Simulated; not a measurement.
Hs, 108 electrons, occupied as [Hg] 5f14 6p5 6d6 7s2 7p1 (not the ground configuration). All-electron calculation, scalar-relativistic Kohn-Sham, PBE, spin-polarised, spherical densities, point nucleus; open shells are filled with parallel spins first (spin-orbit coupling, left out, can overturn this in heavy ions). Program: a radial shooting solver on a logarithmic mesh with Libxc functionals.

Unscreened Slater integrals over Kohn-Sham orbitals (hartree). They are taken over the spin-up orbitals.

| integral | value |
|---|---|
| F0(7p,7p) | 0.21645 |
| F2(7p,7p) | 0.11395 |
| F0(7p,6d) | 0.26991 |
| F2(7p,6d) | 0.089063 |
| G1(7p,6d) | 0.047478 |
| G3(7p,6d) | 0.035472 |
| F0(7p,7s) | 0.25739 |
| G1(7p,7s) | 0.11951 |
| F0(7p,5f) | 0.28699 |
| F2(7p,5f) | 0.033514 |
| G2(7p,5f) | 0.0073688 |
| G4(7p,5f) | 0.0066345 |
| F0(6d,6d) | 0.47244 |
| F2(6d,6d) | 0.24912 |
| F4(6d,6d) | 0.16575 |
| F0(6d,7s) | 0.39037 |
| G2(6d,7s) | 0.14173 |
| F0(6d,5f) | 0.59543 |
| F2(6d,5f) | 0.17446 |
| F4(6d,5f) | 0.086721 |
| G1(6d,5f) | 0.064934 |
| G3(6d,5f) | 0.056149 |
| G5(6d,5f) | 0.044631 |
| F0(7s,7s) | 0.34814 |
| F0(7s,5f) | 0.44513 |
| G3(7s,5f) | 0.019974 |
| F0(5f,5f) | 1.1287 |
| F2(5f,5f) | 0.57199 |
| F4(5f,5f) | 0.37948 |
| F6(5f,5f) | 0.28118 |

Derived for the open shells (J is the average intra-shell exchange parameter used in DFT+U). 6d: Racah B = F2/49 - 5 F4/441 = 0.003205 hartree, C = 35 F4/441 = 0.01316 hartree, C/B = 4.10, F4/F2 = 0.665, J = (F2 + F4)/14 = 0.02963 hartree. 7p: J = F2/5 = 0.02279 hartree.

Time and hardware: the calculation behind this took 0.43 s (wall time) on one thread (processor not recorded).
